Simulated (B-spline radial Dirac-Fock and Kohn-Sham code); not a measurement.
# Scattering functions of Tb²³⁺

System: Tb²³⁺ in the configuration [Kr] 4d6.

Model: relativistic Hartree-Fock (Dirac-Fock) wave functions, averaged over the configuration. Program: a B-spline atomic structure program. f₀ is the Fourier transform of the spherical electron density, S the Waller-Hartree incoherent function, and s = sin θ/λ.

```tsv
s (Å⁻¹)	f₀	S
0	42.000	0.000
0.1	41.589	0.356
0.12	41.410	0.509
0.15	41.085	0.787
0.18	40.693	1.118
0.21	40.239	1.498
0.26	39.354	2.226
0.31	38.328	3.051
0.38	36.698	4.322
0.46	34.641	5.865
0.55	32.201	7.628
0.67	28.960	9.908
0.81	25.483	12.383
0.98	21.975	15.105
1.19	18.767	18.061
1.44	16.115	20.999
1.74	13.723	23.784
2.1	11.232	26.403
2.55	8.618	29.021
3.08	6.556	31.449
3.73	5.247	33.712
4.52	4.409	35.728
5.47	3.590	37.432
```

f₀ starts at the number of electrons, 42, and has fallen to half at s ≈ 1.04 Å⁻¹. The sum of ⟨r²⟩ over the electrons is 5.627 bohr².

Values without a named source are computed, but for edge energies of neutral atoms, which are taken from tables.
